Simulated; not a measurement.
The numbers below are computed, except where a source is named.
The polonium ion Po50+, configuration [Ar] 3d10 4s2 4p4 (the NIST ground configuration). Level of theory: scalar-relativistic Kohn-Sham, r2SCAN, spin-polarised, spherical densities, finite nucleus; open shells are filled with parallel spins first (spin-orbit coupling, left out, can overturn this in heavy ions); meta-GGA in the generalised Kohn-Sham scheme; Fermi nuclear charge, rms radius 5.5628 fm (a radial shooting solver on a logarithmic mesh with Libxc functionals).

Normalised radial functions P(r) = r R(r), r in bohr:

```
   r/bohr * 3p down, o 4s down, + 4p down (the largest magnitude, 2.7, reaches the edge; | marks zero, & curves that meet)
  0.00108                             &  o
 0.001217                             &  o
 0.001373                             &  o
 0.001547                             &  o
 0.001745                             &   o
 0.001967                             &   o
 0.002218                             +*  o
 0.002481                             +*  o
 0.002797                             +*   o
 0.003154                             |&   o
 0.003556                             |&   o
 0.004009                             |&    o
 0.004521                             |+*   o
 0.005097                             |+*   o
 0.005747                             |+*   o
 0.006428                             | +*  o
 0.007247                             | + * o
 0.008171                             | + * o
 0.009213                             |  + &
  0.01039                             |  + o*
  0.01171                             |   &  *
  0.01321                             |  o +  *
  0.01489                             | o  +   *
  0.01665                             |o    +   *
  0.01878                            o|      +    *
  0.02117                           o |      +     *
  0.02387                         o   |       +     *
  0.02691                        o    |        +     *
  0.03035                      o      |        +      *
  0.03421                     o       |        +      *
  0.03858                    o        |        +      *
  0.04315                    o        |       +      *
  0.04865                    o        |      +     *
  0.05485                      o      |    +    *
  0.06185                        o    | +   *
  0.06973                            &| *
  0.07862                         &   | o
  0.08864                   * +       |     o
  0.09995             *     +         |         o
   0.1118         *       +           |           o
    0.126     *          +            |            o
   0.1421  *              +           |           o
   0.1602  *                 +        |        o
   0.1807   *                     +   |  o
   0.2037       *                  o  | +
   0.2297           *       o         |       +
    0.259             o *             |             +
   0.2896         o         *         |                 +
   0.3266        o              *     |                   +
   0.3682         o               *   |                   +
   0.4151            o              * |                +
   0.4681                 o          *|            +
   0.5278                     o       *        +
    0.595                        o    *     +
   0.6709                           o *  +
   0.7504                            o*+
   0.8461                             &+
    0.954                             &
    1.076                             &
```

3p down: eigenvalue -5929.2 eV, 1 radial node at r = 0.0722 bohr, <r> = 0.168 bohr, 90 % of the charge inside 0.250 bohr. 4s down: eigenvalue -3159.3 eV, 3 radial nodes at r = 0.0180, 0.0732, 0.193 bohr, <r> = 0.332 bohr, 90 % of the charge inside 0.469 bohr. 4p down: eigenvalue -2891.7 eV, 2 radial nodes at r = 0.0674, 0.196 bohr, <r> = 0.343 bohr, 90 % of the charge inside 0.489 bohr.

The run behind this took 0.15 s of wall time on one thread (processor not recorded).
